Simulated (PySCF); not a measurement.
**Correlation energy of At(2+) (astatine, charge +2)**

[Xe] 4f14 5d10 6s1 6p3 6d1, high-spin 6D determinant (an excited configuration). Computed with PySCF 2.14 in aug-cc-pwCVTZ-PP with ECP60MDF, with scalar relativity through the core potential. Frozen: 5s2 5p6 5d10; 5 electrons correlated.

| level | correlation energy (mhartree) |
| --- | --- |
| CCSD | -27.29 |
| (T) | -0.29 |
| CCSD(T) | -27.58 |

Diagnostics: T1 = 0.0028, D1 = 0.0053, largest double amplitude 0.029.

Task: Is a single reference adequate?

Result: Yes, within this model without spin-orbit coupling: T1 lies below 0.03 and no double amplitude reaches 0.07.

Spin-orbit coupling is strong in this species, so the high-spin LS determinant is a model state.
